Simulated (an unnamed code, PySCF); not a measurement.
The unnamed code was given this input:
Unnamed-code input:
```yaml
crystal:
  periodic: [false, false, false]
  atoms:
    - {symbol: C, position_ang: [-0.82603617, -0.82557958, -0.06183474]}
    - {symbol: C, position_ang: [-0.91192132, 0.54728596, -0.41268759]}
    - {symbol: N, position_ang: [0.25758407, 1.15266958, 0.03912072]}
    - {symbol: C, position_ang: [1.13878945, 0.01109539, 0.25858083]}
    - {symbol: N, position_ang: [0.35478060, -1.12916931, 0.39714018]}
    - {symbol: H, position_ang: [-1.62284651, -1.54492843, -0.11309383]}
    - {symbol: H, position_ang: [-1.72599713, 1.10848503, -0.82551311]}
    - {symbol: H, position_ang: [0.62500539, 1.95091139, -0.46446289]}
    - {symbol: H, position_ang: [2.03229382, -0.07578047, -0.35510750]}
basis:
  gaussian:
    orbitals: STO-3G
magnetization: {spin_polarized: true, initial_magnetization: 2}
correlation: {method: ccsd_t, electrons: outside_noble_gas}
accuracy: high
```

### Question
Give the equivalent PySCF input.

### Answer
One answer among several that fit: 
```python
from pyscf import gto, scf, cc

mol = gto.Mole()
mol.atom = '''
    C    -0.826036   -0.825580   -0.061835
    C    -0.911921    0.547286   -0.412688
    N     0.257584    1.152670    0.039121
    C     1.138789    0.011095    0.258581
    N     0.354781   -1.129169    0.397140
    H    -1.622847   -1.544928   -0.113094
    H    -1.725997    1.108485   -0.825513
    H     0.625005    1.950911   -0.464463
    H     2.032294   -0.075780   -0.355108
'''
mol.basis = 'sto-3g'
mol.charge = 0
mol.spin = 2
mol.verbose = 3
mol.build()

mf = scf.UHF(mol)
mf.kernel()

mycc = cc.CCSD(mf, frozen=5)
mycc.kernel()
et = mycc.ccsd_t()
print('E(CCSD(T)) = %.10f' % (mycc.e_tot + et))
```

Both were run: the unnamed code gave -222.185739 Eh and PySCF -222.185739 Eh, 0.000 mEh apart.
